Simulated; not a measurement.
`C=[N][SnH2][CH3]` + `NB(O)F` → `[CH3][SnH2][B](N)F` + `C=NO`  (formal exchange of groups at the Sn–N bond)

Computed with an electronic-structure code on PBE0-D4/def2-TZVP structures; ΔE is electronic, products minus reactants. CCSD(T)/CBS adds triple-zeta CCSD(T) − MP2 to the extrapolated MP2 energy (def2 sets, frozen cores). This one scheme is used for every species. Functionals use def2-TZVPP. def2 core potentials past Kr. For Sn outer-core shells are correlated without core-valence functions, which leaves a few kJ/mol of doubt a bond. Each species was taken in one conformer, which may not be the lowest.

`C=[N][SnH2][CH3]`:

Z-matrix (Å, degrees):
```
Sn
N 1 2.059
C 1 2.131 2 106.3
H 1 1.720 2 107.7 3 121.0
H 1 1.708 2 106.7 3 -119.6
C 2 1.257 1 119.5 3 -122.1
H 3 1.090 1 109.7 2 63.8
H 3 1.090 1 109.2 2 -55.7
H 3 1.090 1 110.5 2 -175.8
H 6 1.104 2 125.7 1 -0.7
H 6 1.100 2 119.7 1 179.3
```

`NB(O)F`:

Cartesian coordinates in Å:
```
N -0.006 0.252 0.901
B 0.291 -0.369 -0.325
O -0.319 -0.109 -1.517
F 1.250 -1.300 -0.348
H 0.489 0.006 1.739
H -0.704 0.960 1.028
H -1.002 0.560 -1.478
```

`[CH3][SnH2][B](N)F`:

Cartesian coordinates in Å:
```
C -1.117 -1.951 -0.201
Sn -0.534 -0.142 0.797
B 0.515 1.308 -0.591
N 1.775 1.827 -0.317
F -0.084 1.683 -1.731
H -0.237 -2.472 -0.578
H -1.649 -2.605 0.490
H -1.772 -1.712 -1.039
H 0.506 -0.560 2.102
H -1.937 0.554 1.494
H 2.242 2.473 -0.936
H 2.292 1.597 0.512
```

`C=NO`:

```xyz
6

C    -0.714    0.470   -0.191
N     0.171    0.030    0.595
O     1.071   -0.792   -0.049
H    -1.461    1.126    0.240
H    -0.742    0.215   -1.249
H     1.675   -1.050    0.653
```

CCSD(T)/CBS gives +68.9 kcal/mol.

**Question.** Another level gave +59.9 kcal/mol. Which?
A. PBE-D4/def2-TZVPP
B. r2SCAN-D4/def2-TZVPP
C. PBE0-D4/def2-TZVPP
D. B2PLYP/def2-TZVPP

**Answer.** A. PBE-D4 59.9, r2SCAN-D4 65.8, PBE0-D4 64.2, B2PLYP 68.6 kcal/mol.

Largest T1 diagnostic among the species: 0.014.

In def2-TZVPP, CCSD(T) changes the Hartree–Fock value by −8.4 kcal/mol (the triples alone add −1.3 kcal/mol) and MP2 changes it by −4.8 kcal/mol. From PBE to PBE0 (25 % exact exchange), in def2-TZVPP and without D4, ΔE moves by +4.3 kcal/mol.

CCSD(T)/CBS has its own doubt, a few kJ/mol and more with outer-core shells, so smaller differences from it don't rank the levels.

Wall-clock times of runs on species here (6 to 12 atoms): PBE-D4/def2-TZVPP single point (4 runs), 0.65 to 7 s each; PBE0-D4/def2-TZVPP single point (4 runs), 0.6 to 8.5 s each; r2SCAN-D4/def2-TZVPP single point (4 runs), 1.3 to 13 s each; PBE0-D4/def2-TZVP relaxation (4 runs), 5.5 to 69 s each; PBE0-D4/def2-TZVP vibrational analysis (2 runs), 16 to 46 s each; CCSD(T)/def2-TZVPP single point (4 runs), 5.5 s to 14 min each. They ran on 2 to 4 threads of various AMD EPYC and Arm Neoverse processors (where recorded). Some hosts were shared, and the program was a development build.
